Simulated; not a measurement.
Sn III, 48 electrons, occupied as [Kr] 4d10 5s2.

Method: scalar-relativistic Kohn-Sham, PBE, spin-polarised, spherical densities, finite nucleus; Fermi nuclear charge, rms radius 4.6519 fm; computed with a radial shooting solver on a logarithmic mesh with Libxc functionals.

Energy parts (eV):
total: -168065.025
kinetic: 175465.109
electron-nucleus: -405572.430
Hartree: 66513.706
exchange-correlation: -4471.411

Orbitals (lengths in bohr, moments of r in powers of bohr):
| orbital | occ. | eigenvalue (eV) | <r^4> |
|---|---|---|---|
| 1s | 2 | -29030.09 | 3.406e-06 |
| 2s | 2 | -4397.440 | 0.0005925 |
| 2p | 6 | -3949.522 | 0.0004262 |
| 3s | 2 | -862.7195 | 0.02645 |
| 3p | 6 | -716.3248 | 0.02799 |
| 3d | 10 | -490.9344 | 0.02549 |
| 4s | 2 | -151.3784 | 0.8562 |
| 4p | 6 | -107.1540 | 1.246 |
| 4d | 10 | -43.2093 | 3.620 |
| 5s | 2 | -26.0907 | 46.12 |

The highest occupied level is 5s at -26.091 eV. Summed over all electrons, <r^2> = 34.43 bohr^2, which gives a Langevin (diamagnetic) susceptibility term of -27.3 x 10^-6 cm^3/mol. The density falls to 0.001 e/bohr^3 at r = 3.69 bohr. The electron density at the nucleus is 1.966e+05 e/bohr^3 (large components only).

The calculation behind this took 0.21 s of wall time on one thread (processor not recorded).
